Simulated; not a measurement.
Values are calculated unless marked as measured or tabulated.
Species: At3+. Configuration: [Hg] 6p2. Level of theory: scalar-relativistic Kohn-Sham, XLYP, spin-unpolarised, spherical densities, finite nucleus; Fermi nuclear charge, rms radius 5.5391 fm (a radial shooting solver on a logarithmic mesh with Libxc functionals).

Normalised radial functions P(r) = r R(r), r in bohr:

```
   r/bohr * 4f, o 5p (the largest magnitude, 1.6, reaches the edge; | marks zero, & curves that meet)
 0.002271                             &
 0.002644                             &
 0.003053                             &
 0.003555                             &
 0.004138                             *o
 0.004779                             *o
 0.005564                             *o
 0.006477                             *o
  0.00748                             *o
 0.008708                             * o
  0.01014                             * o
  0.01171                             *  o
  0.01363                             *  o
  0.01587                             *   o
  0.01832                             *   o
  0.02133                             *    o
  0.02483                             *    o
  0.02868                             *     o
  0.03339                             *     o
  0.03887                             *     o
  0.04489                             |*   o
  0.05226                             |* o
  0.06084                             |o*
  0.07026                            o| *
   0.0818                         o   |   *
  0.09523                       o     |    *
     0.11                     o       |      *
    0.128                     o       |         *
    0.149                       o     |            *
   0.1721                          o  |                *
   0.2004                             | o                 *
   0.2333                             |      o                *
   0.2694                             |          o              *
   0.3136                             |           o              *
   0.3651                             |         o                *
   0.4217                             |   o                    *
   0.4909                         o   |                     *
   0.5715                 o           |                 *
     0.66           o                 |             *
   0.7684        o                    |         *
   0.8945        o                    |     *
    1.033           o                 |   *
    1.203                o            | *
      1.4                    o        |*
    1.617                        o    *
    1.882                          o  *
    2.191                            o*
    2.531                             &
    2.946                             &
     3.43                             &
    3.961                             &
    4.611                             &
    5.368                             &
      6.2                             &
    7.217                             &
```

4f: eigenvalue -224.70 eV, 0 radial nodes, <r> = 0.418 bohr, 90 % of the charge inside 0.657 bohr. 5p: eigenvalue -146.82 eV, 3 radial nodes at r = 0.0662, 0.190, 0.459 bohr, <r> = 0.894 bohr, 90 % of the charge inside 1.28 bohr.

The calculation behind this took 0.13 s of wall time on one thread (processor not recorded).
